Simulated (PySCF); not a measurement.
C3H9B, triplet, at a GFN2-xTB geometry (a higher spin typed on purpose: for a closed-shell molecule this is an excited state). Base run: DF-BLYP/cc-pVDZ (PySCF).

Input for PySCF:
```python
from pyscf import gto, scf, dft

mol = gto.M(
    atom='''
B     0.05650358    0.39417268    0.34215853
C     1.41954857   -0.13518450   -0.48372115
H     1.23896787   -1.03247355   -1.07187377
H     2.08937162   -0.36474791    0.33933365
H     1.85126810    0.63004949   -1.11693327
C    -0.56583753   -0.64972355    1.37286759
H    -0.79811715   -1.61888125    0.91410609
H    -1.49285218   -0.28887489    1.82201511
H     0.10206547   -0.85538698    2.21126460
C    -0.85670585    0.67333727   -1.03925510
H    -1.79304235    1.01427906   -0.60819344
H    -1.02816575   -0.22719148   -1.62518173
H    -0.43404466    1.44178876   -1.67467795
''',
    basis='cc-pvdz',
    spin=2,
    verbose=4,
)

mf = dft.UKS(mol)
mf.xc = 'blyp'
mf = mf.density_fit(auxbasis='def2-universal-jkfit')
mf.kernel()
```

Variants of this job, named by their change:

```tsv
change	ΔE vs base (kcal/mol)	<S^2>	SCF cycles	outcome
base	0.000	2.003	12	converged
charge = 0; multiplicity = 7	-	-	32	not converged
charge = 2; multiplicity = 3	526.1	2.003	12	converged
charge = 0; multiplicity = 1	-56.27	0.000	10	converged
charge = -1; multiplicity = 2	-53.78	0.752	11	converged
reference = restricted open-shell	0.63	2.000	11	converged
charge = 0; multiplicity = 7; reference = restricted open-shell	-	-	50	not converged
charge = 1; multiplicity = 4; reference = restricted open-shell	234.4	3.750	10	converged
charge = 0; multiplicity = 5	188.2	6.003	12	converged
charge = 1; multiplicity = 4	233.5	3.753	10	converged
charge = 1; multiplicity = 2	141.0	0.752	11	converged
```

Open shells are given as the SCF converged; they aren't shown to be the lowest states, and a large step between rows can be another state.

All states are at the same geometry, so the differences are vertical. Another spin state of an ion may lie lower. Anions depend strongly on diffuse functions, and one that lies above the neutral species isn't bound at this level. A row whose <S^2> is well above S(S+1) is a mixture of spin states.
